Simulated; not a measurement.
One change: `O[CH2][AlH][Cl]` becomes `[SiH3][CH2][AlH][Cl]`.

PBE0-D4/def2-TZVP geometries, multiplicity 1. Each molecule was computed in one conformer, which needn't be the lowest.

```json
{"property": "LUMO energy (PBE0/def2-TZVPP) / eV", "`O[CH2][AlH][Cl]`": "-1.41"}
{"property": "size of the dipole moment (ωB97M-V/def2-TZVPP) / D", "`O[CH2][AlH][Cl]`": "1.74"}
{"property": "HOMO energy (PBE/def2-TZVPP) / eV", "`O[CH2][AlH][Cl]`": "-6.16"}
{"property": "HOMO–LUMO gap (B3LYP/def2-TZVPP) / eV", "`O[CH2][AlH][Cl]`": "5.81"}
{"property": "HOMO energy (ωB97M-V/def2-TZVPP) / eV", "`O[CH2][AlH][Cl]`": "-9.97"}
{"property": "HOMO energy (PBE0/def2-TZVPP) / eV", "`O[CH2][AlH][Cl]`": "-7.67"}
```

**Question.** What does the change do to each property? (Estimate.)

**Answer.** Computed: 
```csv
property,`[SiH3][CH2][AlH][Cl]`,shift
LUMO energy (PBE0/def2-TZVPP) / eV,-1.32,0.09
size of the dipole moment (ωB97M-V/def2-TZVPP) / D,1.80,0.06
HOMO energy (PBE/def2-TZVPP) / eV,-6.97,-0.81
HOMO–LUMO gap (B3LYP/def2-TZVPP) / eV,6.49,0.68
HOMO energy (ωB97M-V/def2-TZVPP) / eV,-10.38,-0.41
HOMO energy (PBE0/def2-TZVPP) / eV,-8.22,-0.55
```

With PBE0 the HOMO falls by 0.55 eV and the LUMO rises by 0.09 eV, so the gap widens by about 0.64 eV. PBE moves the HOMO by -0.81 eV and ωB97M-V by -0.41 eV. The zero-point energy changes by 27.2 kJ/mol with +6 modes. Dipoles are sizes alone; their direction can turn.

B3LYP here is the variant with VWN-RPA as its local correlation; programs differ in this.

Positive LUMOs are unbound, so they and the gaps depend on the basis.

Wall-clock times of runs on species here (8 to 10 atoms): PBE0-D4/def2-TZVPP single point (2 runs), 2.7 to 8.5 s each; B97M-V/def2-TZVPP single point (2 runs), 7 to 16 s each; wB97M-V/def2-TZVPP single point (2 runs), 9.5 to 27 s each; PBE0-D4/def2-TZVP relaxation (2 runs), 46 s to 1.9 min each; PBE0-D4/def2-TZVP vibrational analysis (2 runs), 94 s to 5.2 min each. They ran on 2 threads of Intel Xeon Platinum 8259CL or Intel Xeon at 2.6 GHz. The hosts were shared with other jobs. The program was a development build.
